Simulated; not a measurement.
Kinetic energies: the exact non-interacting value of the Kohn-Sham orbitals and orbital-free approximations, in hartree. Species: Am [Rn] 5f7 7s2; Eu33+ [Ar] 3d10 4s2; Cd2+ [Kr] 4d10; Li2+ 1s1. All-electron calculation, non-relativistic Kohn-Sham, exchange-only PBE, spin-polarised, spherical densities, point nucleus. Program: a radial shooting solver on a logarithmic mesh with Libxc functionals. Every spin shell is full or empty, so the densities are truly spherical. Functionals are evaluated on that one density, not self-consistently.

functional,Am,Eu33+,Cd2+,Li2+
exact,27694.4,9823.12,5463.64,4.48114
Thomas-Fermi,26489,9319.6,5171.2,4.0997
von Weizsacker,9252.3,4060.4,2301.5,4.4811
TF + vW,35741,13380,7472.7,8.5808
TF + vW/9,27517,9770.8,5426.9,4.5976
TF + vW/5,28339,10132,5631.5,4.9959
LC94,27706,9842.3,5467.7,4.5758
APBEK,27711,9847.1,5470.8,4.5692
revAPBEK,27746,9864.8,5480.8,4.6092
Perdew 92,27519,9771.7,5427.4,4.5986
Thakkar,27470,9778.0,5433.6,4.5850
Pearson,27480,9742.0,5413.0,4.3708
LKT,31829,11719,6529.2,7.2758
PG1,30912,11320,6301.5,6.9462
DePristo-Kress,27642,9824.8,5459.2,4.6019
Ernzerhof,27570,9800.1,5442.6,4.7700

Run times: 4 timed runs behind this took 0.08 to 0.5 s of wall time each, on one thread (processor not recorded).
